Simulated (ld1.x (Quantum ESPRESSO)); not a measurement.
**Scattering properties, PAW potential for H**

H, PAW, made with ld1.x (Quantum ESPRESSO) 7.5 (revPBE, scalar-relativistic). Core none, reference 1s1. Waves: 1s (bound): rcut 1.00, rcutus 1.30 bohr; 1s channel at 2.1 Ry: rcut 1.00, rcutus 1.30 bohr; 2p channel at 0.15 Ry: rcut 1.05, rcutus 1.25 bohr; 2p channel at 1.2 Ry: rcut 1.05, rcutus 1.25 bohr. Local part: all-electron potential smoothed inside 1.25 bohr (lloc = -1). Core correction: none. Augmentation charge: PSQ, inside the norm-conserving radii.

The phase is arctan(r·u′/u) with u = r·R(r), unwrapped; energies in Ry, scanned from -2 to 5 Ry. A pole is an energy at which the radial function vanishes at the test radius. The pseudo phase is shifted by a multiple of π to meet the all-electron one at the reference energy, and phase errors are pseudo minus all-electron; the curves can meet again beyond the range given. Levels narrower than the energy grid can be missing from the lists of poles.

Problem. For each channel, where are the poles, and over which energies does the pseudopotential scatter like the atom?

Solution.

```json
{"channel": "s", "radius (bohr)": "1.39", "reference energy (Ry)": "-0.48", "poles, all-electron": "1.91", "poles, pseudo": "1.91", "unbroken range about the reference energy with phases within 0.05 rad": "the whole range", "phase error 1 Ry above the reference energy (rad)": "+0.000"}
{"channel": "p", "radius (bohr)": "1.39", "reference energy (Ry)": "0.15", "poles, all-electron": "none", "poles, pseudo": "none", "unbroken range about the reference energy with phases within 0.05 rad": "the whole range", "phase error 1 Ry above the reference energy (rad)": "+0.000"}
```

Phases in the p channel:

| E (Ry) | all-electron | pseudo |
| --- | --- | --- |
| -2.00 | 1.160 | 1.160 |
| -1.76 | 1.146 | 1.146 |
| -1.52 | 1.129 | 1.129 |
| -1.28 | 1.112 | 1.112 |
| -1.04 | 1.092 | 1.092 |
| -0.80 | 1.070 | 1.070 |
| -0.56 | 1.045 | 1.045 |
| -0.32 | 1.017 | 1.017 |
| -0.08 | 0.985 | 0.985 |
| 0.16 | 0.948 | 0.948 |
| 0.40 | 0.905 | 0.905 |
| 0.64 | 0.856 | 0.856 |
| 0.88 | 0.797 | 0.797 |
| 1.12 | 0.728 | 0.728 |
| 1.36 | 0.644 | 0.644 |
| 1.60 | 0.544 | 0.544 |
| 1.84 | 0.424 | 0.424 |
| 2.08 | 0.283 | 0.283 |
| 2.32 | 0.120 | 0.120 |
| 2.56 | -0.060 | -0.060 |
| 2.80 | -0.247 | -0.247 |
| 3.04 | -0.428 | -0.428 |
| 3.28 | -0.594 | -0.594 |
| 3.52 | -0.739 | -0.739 |
| 3.76 | -0.862 | -0.862 |
| 4.00 | -0.964 | -0.965 |
| 4.24 | -1.050 | -1.051 |
| 4.48 | -1.122 | -1.123 |
| 4.72 | -1.183 | -1.183 |
| 4.96 | -1.234 | -1.235 |

Time and hardware: the calculation behind this took 0.64 s of wall time on one thread (processor not recorded).
